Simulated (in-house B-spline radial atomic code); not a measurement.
Configurations of Fm, with energies counted from [Rn] 5f12 7s2. Level of theory: Dirac-Hartree-Fock, average of configuration, Fermi nucleus of rms radius 5.88517 fm; calculated with a radial B-spline atomic code at the basis-set limit. Energies include first-order Breit, QED and recoil terms.

Occupations are held fixed; configurations that lie above the ionisation limit could autoionise.

| configuration | E - E(ref) (eV) | highest orbital | its <r> (bohr) |
| --- | --- | --- | --- |
| [Rn] 5f12 7s1 7d1 | 4.1893 | 7d5/2 | 14.86 |
| [Rn] 5f12 7s1 9p1 | 4.564 | 9p3/2 | 26.58 |
| [Rn] 5f12 7s1 11p1 | 4.9779 | 11p3/2 | 58.34 |
| [Rn] 5f11 7s2 9p1 | 7.0732 | 9p3/2 | 25.36 |
| [Xe] 4f14 5d10 5f13 6s2 6p5 7s2 | 24.803 | 7s1/2 | 4.166 |
| [Xe] 4f14 5d10 5f12 6s2 6p5 6d1 7s2 | 27.267 | 6d5/2 | 3.328 |
| [Xe] 4f14 5d10 5f12 6s2 6p5 7s2 10s1 | 30.371 | 10s1/2 | 31.53 |
| [Xe] 4f14 5d10 5f12 6s2 6p5 7s2 11s1 | 30.584 | 11s1/2 | 46.78 |
| [Xe] 4f14 5d10 5f12 6s2 6p5 7s2 7g1 | 30.744 | 7g9/2 | 63.49 |
| [Xe] 4f14 5d10 5f12 6s2 6p5 7s2 11d1 | 30.767 | 11d5/2 | 77.49 |

Q: Order these further configurations by energy, lowest first.
A. [Rn] 5f11 7s2 8s1
B. [Rn] 5f12 7s1 11d1
C. [Rn] 5f13 7s1
D. [Xe] 4f14 5d10 5f12 5g1 6s2 6p5 7s2
E. [Rn] 5f12 7s1 8p1

A: C (3.6007 eV), E (3.9981 eV), B (5.0835 eV), A (5.7366 eV), D (30.478 eV).

Q: How far above the reference does [Rn] 5f12 7s1 9d1 lie?

A: 4.8715 eV; its least bound orbital is 9d5/2 with <r> = 41.86 bohr.

Q: How far above the reference does [Rn] 5f11 7s2 11p1 lie?

A: 7.5148 eV; its least bound orbital is 11p3/2 with <r> = 56.55 bohr.

Q: How far above the reference does [Xe] 4f14 5d10 5f12 6s2 6p5 7s2 7d1 lie?

A: 29.746 eV; its least bound orbital is 7d5/2 with <r> = 13.43 bohr.

Cost: 21 timed runs behind this needed 2.6 to 17 s of wall time each (median 10 s), on one thread (processor not recorded).
